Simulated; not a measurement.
A nudged elastic band was laid between two geometries of C$_{3}$H$_{8}$O$_{2}$Si (14 atoms, charge 0, multiplicity 1).

All numbers below come from RKS PBE-D4/def2-SVP.

* movable images: 9
* climbing image: yes
* spring: 5.0 eV/Å²
* optimiser: quadratic models (default)
* start path: through a guess of the saddle point
* force threshold: 0.05 eV/Å
* iteration limit: 57
* end points: relaxed

Initial state:

```xyz
14
Properties=species:S:1:pos:R:3
C 0.147 -2.935 -0.286
C 0.413 -1.743 0.274
O 0.035 -0.559 -0.288
Si 0.143 0.957 0.469
C -0.048 2.185 -0.926
O -1.008 1.125 1.676
H -0.407 -3.006 -1.233
H 0.491 -3.857 0.203
H 0.972 -1.666 1.228
H 1.445 1.045 1.205
H -0.037 3.225 -0.543
H 0.777 2.072 -1.658
H -1.002 2.022 -1.468
H -1.934 1.105 1.377
```

Final state:

```xyz
14
Properties=species:S:1:pos:R:3
C 0.122 -2.464 0.613
C 0.495 -1.833 -0.517
O 0.341 -0.509 -0.806
Si 0.121 0.756 0.311
C 0.036 2.287 -0.757
O -1.245 0.534 1.263
H -0.384 -1.940 1.438
H 0.311 -3.542 0.713
H 0.972 -2.376 -1.352
H 1.248 0.752 1.294
H -0.113 3.192 -0.135
H 0.974 2.411 -1.335
H -0.801 2.222 -1.483
H -2.090 0.479 0.782
```

(1) Which bonds break or form, and what moves?

(2) What energy profile does the band end with?

(3) What is the geometry of the highest image?

(4) What are the harmonic wavenumbers there?

Answers

(1) No bond is made or broken. The dihedral C1–C2–O3–Si4 goes from 171 to 21°.

(2) The run converged. The highest image is number 4 of 0 to 10, 0.074 eV above the first end and 0.110 eV above the last; the last end lies 0.036 eV below the first. A vibrational analysis at the climbing image gives one clearly imaginary mode, 71i cm⁻¹: a first-order saddle point.

```csv
image,path coordinate (Å),energy (eV),dihedral C1–C2–O3–Si4 (°)
0,0.00,0.000,171
1,0.97,0.005,-173
2,1.93,0.010,-154
3,2.90,0.048,-124
4,3.87,0.074,-90
5,4.66,0.064,-61
6,5.45,0.054,-38
7,6.25,0.036,-24
8,7.04,0.009,-6
9,7.83,-0.020,9
10,8.62,-0.036,21
```

(3) 
```xyz
14
Properties=species:S:1:pos:R:3
C 0.663 -2.691 -0.185
C -0.327 -1.865 0.194
O -0.490 -0.594 -0.280
Si 0.171 0.824 0.371
C -0.120 2.117 -0.949
O -0.536 1.217 1.841
H 1.436 -2.368 -0.899
H 0.706 -3.714 0.214
H -1.111 -2.190 0.905
H 1.609 0.590 0.711
H 0.239 3.111 -0.615
H 0.415 1.847 -1.882
H -1.199 2.199 -1.193
H -1.470 1.486 1.795
```

(4) 71i, 51, 128, 138, 195, 245, 288, 325, 483, 624, 662, 713, 724, 761, 806, 827, 853, 874, 908, 941, 975, 1189, 1224, 1291, 1353, 1378, 1382, 1660, 2196, 2979, 3055, 3077, 3086, 3096, 3201, 3761 cm⁻¹.

Time of the run: 6.1 min on 2 threads of AMD EPYC 7R43 64-Core Processor (Zen 3) (shared host), peak memory 0.2 GiB.
